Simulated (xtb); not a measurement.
Zr(Me)4 (C4H12Zr), SMILES [CH3][Zr]([CH3])([CH3])[CH3], multiplicity 1. All values are semi-empirical tight-binding results from xtb (GFN2-xTB unless named), good for trends rather than for accurate numbers. Geometry optimised at GFN2-xTB. The spin state was assumed, not searched.

For metal compounds this method's bond lengths and energies can be far off.

* **orbital gap**: 2.14 eV
* **zero-point energy**: 81.6 kcal/mol
* **G − E(el) at 298.15 K (modified RRHO)**: 56.8 kcal/mol
